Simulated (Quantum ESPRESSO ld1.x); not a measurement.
Values are calculated unless marked as measured or tabulated.
Species: Np LXXXVIII. Configuration: [He] 2s2 2p2.

Code: ld1.x of Quantum ESPRESSO 7.5. Model: Dirac Kohn-Sham, LDA (Slater exchange, Perdew-Zunger correlation), spin-unpolarised, spherical densities, point nucleus; open shells are shared between the two j in proportion to 2j + 1.

Energy parts (hartree):
total: -14524.54
kinetic: 19584.42
electron-nucleus: -34481.00
Hartree: 484.96
exchange-correlation: -112.92

Orbitals (lengths in bohr, moments of r in powers of bohr; r(max) is where P^2 peaks; r(90%) holds 90 % of the orbital's charge):
orbital	occ.	eigenvalue (hartree)	<r^2>	<r^4>	r(max)	r(90%)
1s1/2	2	-4786.99	0.0002521	1.819e-07	0.0079	0.0248
2s1/2	2	-1187.23	0.003512	0.00002177	0.047	0.0852
2p1/2	0.666667	-1171.20	0.002380	0.00001203	0.034	0.0733
2p3/2	1.33333	-1010.79	0.003415	0.00002241	0.042	0.0858

The highest occupied level is 2p3/2 at -27505 eV. The density falls to 0.001 e/bohr^3 at r = 0.24 bohr. For comparison, the ionisation energy in NIST's Atomic Spectra Database is 31910 eV (theoretical). In exact Kohn-Sham theory the highest level is minus the ionisation energy; the functional's error, spin-orbit coupling or QED terms that a run lacks, the filling of open shells and the uncertainty of a tabulated value can all part the two.

Beside tabulated values, note that spin-unpolarised runs miss the spin-polarisation part of the exchange energy of open shells.

Time and hardware: the calculation behind this took 0.57 s of wall time on one thread (processor not recorded).
